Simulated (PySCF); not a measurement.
# Finite-field polarisability of Al⁻ (aluminium, charge -1)

[Ne] 3s2 3p2, high-spin 3P determinant. Calculation: PySCF 2.14, in dyall-av3z (19s12p3d2f, 84 functions); no relativity, point nucleus. Frozen: [Ne]. Energy changes in a uniform field (μhartree):

```
axis   F (au)        HF       MP2      CCSD   CCSD(T)
   x   0.0011   -94.606   -83.891   -91.158   -91.683
   x   0.0022  -378.430  -335.850  -364.642  -366.724
   y  0.00069  -101.525   -89.798   -95.243   -95.707
   y  0.00138  -411.184  -358.477  -382.821  -384.245
```

By symmetry the remaining axis equals y.

(1) Derive α along x at CCSD(T) from the two fields.

(2) And the mean polarisability at each level?

The polarisability of an anion needs two sets of diffuse s and p functions; this basis lacks them, so these values show the method and not the converged property.

Results:

(1) With ΔE = −αF²/2 − γF⁴/24, α = −(16 ΔE(F) − ΔE(2F))/(6F²) = 151.5 bohr³.

(2) The components xx, yy, zz at CCSD(T) are 151.5, 401.5, 401.5, the third axis being equal by symmetry to one of the two computed. Means: HF 335.3, MP2 297.9, CCSD 316.5, CCSD(T) 318.2 bohr³.
